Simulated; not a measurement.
Kinetic energies: the exact non-interacting value of the Kohn-Sham orbitals and orbital-free approximations, in hartree. Species: Rn3+ [Hg] 6p3; Cl15+ [He]. All-electron calculation, non-relativistic Kohn-Sham, exchange-only B88, spin-polarised, spherical densities, point nucleus. Program: a radial shooting solver on a logarithmic mesh with Libxc functionals. Every spin shell is full or empty, so the densities are truly spherical. Functionals are evaluated on that one density, not self-consistently.

functional	Rn3+	Cl15+
exact	21864.7	278.403
Thomas-Fermi	20882	254.86
von Weizsacker	7554.3	278.40
TF + vW/9	21721	285.79
TF + vW/5	22393	310.54
LC94	21873	284.41
revAPBEK	21907	286.47
Thakkar	21693	284.97
PG1	24505	431.87
DePristo-Kress	21824	286.26
Ernzerhof	21765	296.67

Of two timed runs behind this, the shorter took 0.08 s of wall time and the longer 0.43 s, on one thread (processor not recorded).
